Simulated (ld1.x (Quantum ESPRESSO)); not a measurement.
**PBE TM dataset for In, scalar-relativistic all-electron reference.**

ld1.x (Quantum ESPRESSO) 7.5 was run on this input:

```
&input
   title='In', zed=49., rel=1, dft='PBE', iswitch=3,
   config='[Kr] 4d10 5s2 5p0.5',
   nld=3, rlderiv=1.75, eminld=-11.0, emaxld=5.0, deld=0.04
 /
 &inputp
   pseudotype=2, tm=.true., lloc=-1, rcloc=1.10,
   nlcc=.false.,
   file_pseudopw='In.UPF', file_wfcaegen='ae.wfc', file_wfcncgen='nc.wfc', file_beta='beta', file_chi='chi'
 /
3
4S  1  0   2.00   0.00  1.20  1.20  0.0
4P  2  1   6.00   0.00  1.10  1.10  0.0
4D  3  2  10.00   0.00  1.60  1.60  0.0
 &test
   configts(1)='4s2 4p6 4d10 5s2 5p0.5'
 /
```

Command:

```bash
ld1.x < In.in > In.out
```

Resulting log (shortened: banner, matrices, multipoles, cross overlaps and the repeated all-electron block are left out):

```
Program LD1 v.7.5
     --------------------------- All-electron run ----------------------------

     In
     scalar relativistic calculation

     atomic number is 49.00
     dft =PBE   lsd =0 sic =0 latt =0  beta=0.20 tr2=1.0E-14
     Exchange-correlation= PBE
                           (   1   4   3   4   0   0   0)
     mesh =1241 r(mesh) = 100.30140 a.u. xmin = -7.00 dx = 0.01250
     1 Ry =  13.60569312 eV, c = 137.03599908

     n l     nl                  e(Ry)          e(Ha)          e(eV)
     1 0     1S 1( 2.00)     -2040.1676     -1020.0838    -27757.8940
     2 0     2S 1( 2.00)      -305.6903      -152.8451     -4159.1282
     2 1     2P 1( 6.00)      -274.3941      -137.1971     -3733.3225
     3 0     3S 1( 2.00)       -58.2151       -29.1076      -792.0570
     3 1     3P 1( 6.00)       -47.9670       -23.9835      -652.6242
     4 0     4S 1( 2.00)        -9.0513        -4.5257      -123.1493
     4 1     4P 1( 6.00)        -5.9991        -2.9996       -81.6221
     3 2     3D 1(10.00)       -32.0602       -16.0301      -436.2006
     4 2     4D 1(10.00)        -1.6251        -0.8125       -22.1105
     5 0     5S 1( 2.00)        -0.8374        -0.4187       -11.3936
     5 1     5P 1( 0.50)        -0.3902        -0.1951        -5.3096

     final scf error:  6.7E-15 reached in  27 iterations

     Etot =  -11763.135469 Ry,   -5881.567734 Ha, -160045.611355 eV

     Ekin =   12260.974748 Ry,    6130.487374 Ha,  166819.059813 eV
     Encl =  -28430.443873 Ry,  -14215.221937 Ha, -386815.894692 eV
     Eh   =    4725.173354 Ry,    2362.586677 Ha,   64289.258606 eV
     Exc  =    -318.839698 Ry,    -159.419849 Ha,   -4338.035083 eV

     normalization and overlap integrals

     s(1S/1S) =  1.000000  <r> =   0.0297  <r2> =    0.0012  r(max) =   0.0192
     s(2S/2S) =  1.000000  <r> =   0.1285  <r2> =    0.0195  r(max) =   0.1090
     s(2P/2P) =  1.000000  <r> =   0.1122  <r2> =    0.0154  r(max) =   0.0870
     s(3S/3S) =  1.000000  <r> =   0.3486  <r2> =    0.1390  r(max) =   0.3153
     s(3P/3P) =  1.000000  <r> =   0.3471  <r2> =    0.1399  r(max) =   0.3075
     s(4S/4S) =  1.000000  <r> =   0.8480  <r2> =    0.8143  r(max) =   0.7658
     s(4P/4P) =  1.000000  <r> =   0.9219  <r2> =    0.9726  r(max) =   0.8152
     s(3D/3D) =  1.000000  <r> =   0.3243  <r2> =    0.1250  r(max) =   0.2581
     s(4D/4D) =  1.000000  <r> =   1.1811  <r2> =    1.6756  r(max) =   0.9354
     s(5S/5S) =  1.000000  <r> =   2.5468  <r2> =    7.4150  r(max) =   2.1344
     s(5P/5P) =  1.000000  <r> =   3.4228  <r2> =   13.6286  r(max) =   2.7406

     ------------------------ End of All-electron run ------------------------

     --------------------- Generating NC pseudopotential ---------------------

      Generating local potential from pseudized AE potential:
      Matching radius rcloc =   1.1000

      Local pseudo, rcloc= 1.087 Estimated cut-off energy=    21.16 Ry

      Wfc   4S  rcut= 1.201  Using Troullier-Martins method

      Wfc   4P  rcut= 1.087  Using Troullier-Martins method

      Wfc   4D  rcut= 1.581  Using Troullier-Martins method

     ------------------- End of pseudopotential generation -------------------

     Computing logarithmic derivative in   1.75848
     Computing logarithmic derivative in   1.75848
     Computing the partial wave expansion
     R is outside the sphere for l=    0 j= 0.00
     R is outside the sphere for l=    1 j= 0.00
     R is outside the sphere for l=    2 j= 0.00

     ---------------------- Testing the pseudopotential ----------------------

     In
     scalar relativistic calculation

     atomic number is 49.00   valence charge is 21.00
     dft =PBE   lsd =0 sic =0 latt =0  beta=0.20 tr2=1.0E-14
     mesh =1241 r(mesh) = 100.30140 xmin = -7.00 dx = 0.01250

     n l     nl             e AE (Ry)        e PS (Ry)    De AE-PS (Ry)
     1 0     4S   1( 2.00)       -9.05130       -9.05132        0.00001
     2 1     4P   1( 6.00)       -5.99911       -5.99920        0.00009
     3 2     4D   1(10.00)       -1.62509       -1.62510        0.00001
     2 0     5S   1( 2.00)       -0.83741       -0.97308        0.13566  !
     3 1     5P   1( 0.50)       -0.39025       -0.39436        0.00411

     eps = 5.1E-15  iter = 24

     Etot =  -11763.135469 Ry,   -5881.567734 Ha, -160045.611355 eV
     Etotps =  -384.460115 Ry,    -192.230057 Ha,   -5230.846342 eV

     Ekin =     138.755143 Ry,      69.377572 Ha,    1887.859900 eV
     Encl =    -853.364176 Ry,    -426.682088 Ha,  -11610.611100 eV
     Ehrt =     322.009659 Ry,     161.004829 Ha,    4381.164599 eV
     Ecxc =     -33.038648 Ry,     -16.519324 Ha,    -449.513710 eV
     Epseu=      41.177907 Ry,      20.588954 Ha,     560.253969 eV

     ---------------------- End of pseudopotential test ----------------------
```

Generation and configuration tests took about 1.8 s on one core of a shared server CPU.
